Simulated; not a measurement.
Ga(C5H4Me) (C6H7Ga). Total charge 0; singlet. Geometry PBE-D4/def2-SVP, basis def2-TZVP.

```json
{"run": "A", "HOMO (eV)": "-5.69", "LUMO (eV)": "-0.79"}
{"run": "B", "HOMO (eV)": "-6.13", "LUMO (eV)": "-0.42"}
{"run": "C", "HOMO (eV)": "-6.29", "LUMO (eV)": "-0.41"}
{"run": "D", "HOMO (eV)": "-6.53", "LUMO (eV)": "-0.19"}
{"run": "E", "HOMO (eV)": "-5.58", "LUMO (eV)": "-0.89"}
{"run": "F", "HOMO (eV)": "-5.77", "LUMO (eV)": "-0.67"}
```

B3LYP takes the VWN-RPA correlation.

Task: The runs used B3LYP, B97M-V, PBE, PBE0, r2SCAN, r2SCANh. Estimate which is which.

Result: A B97M-V (0 % exact exchange); B r2SCANh (10 % exact exchange); C B3LYP (20 % exact exchange); D PBE0 (25 % exact exchange); E PBE (0 % exact exchange); F r2SCAN (0 % exact exchange). Exact exchange lowers occupied and raises empty levels; among semilocal functionals meta-GGAs tend to open the gap a little, and such runs are hard to tell apart. The gap grows from 4.68 eV (PBE) to 6.34 eV (PBE0).

Timing: 6 timed runs behind this (inputs of 14 atoms) took 3.3 to 10 s of wall time each (median 4.5 s), on 4 threads of Intel Xeon at 2.6 GHz. The hosts were shared, so the times are rough. The program was a development build.
